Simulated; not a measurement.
```yaml
crystal:
  periodic: [false, false, false]
  atoms:
    - {symbol: Al, position_ang: [-1.552579, 0.771761, -0.704310]}
    - {symbol: C, position_ang: [-0.094761, -0.462241, -0.482453]}
    - {symbol: N, position_ang: [0.119112, -1.184263, 0.827390]}
    - {symbol: Si, position_ang: [1.239636, 0.117574, 0.678844]}
    - {symbol: H, position_ang: [-1.727638, 1.463335, -2.125059]}
    - {symbol: D, position_ang: [-2.431573, 1.198154, 0.544963]}
    - {symbol: H, position_ang: [0.371371, -0.919562, -1.360999]}
    - {symbol: H, position_ang: [0.436653, -2.138311, 0.714993]}
    - {symbol: H, position_ang: [1.081197, 1.239574, 1.627125]}
    - {symbol: H, position_ang: [2.641579, -0.137220, 0.282406]}
basis:
  gaussian: {orbitals: aug-pcseg-2}
hamiltonian: {xc: {name: HF}}
correlation: {method: mp2, electrons: all}
output: {forces: true}
```

```sh
$ dft run in.yaml --threads 2 --pin off --events-out ev --progress --plain --max-ram 4352MiB
```

Shortened log:

```
Error: YAML parse error: error: line 9 column 16: `D` is not an element symbol (H … Og, case-exact)
 7 |     - {symbol: Si, position_ang: [1.239636, 0.117574, 0.678844]}
 8 |     - {symbol: H, position_ang: [-1.727638, 1.463335, -2.125059]}
 9 |     - {symbol: D, position_ang: [-2.431573, 1.198154, 0.544963]}
10 |     - {symbol: H, position_ang: [0.371371, -0.919562, -1.360999]}
11 |     - {symbol: H, position_ang: [0.436653, -2.138311, 0.714993]}
```

Task: What is wrong with this run?

Result: An element symbol is wrong. The input was rejected before any iteration.
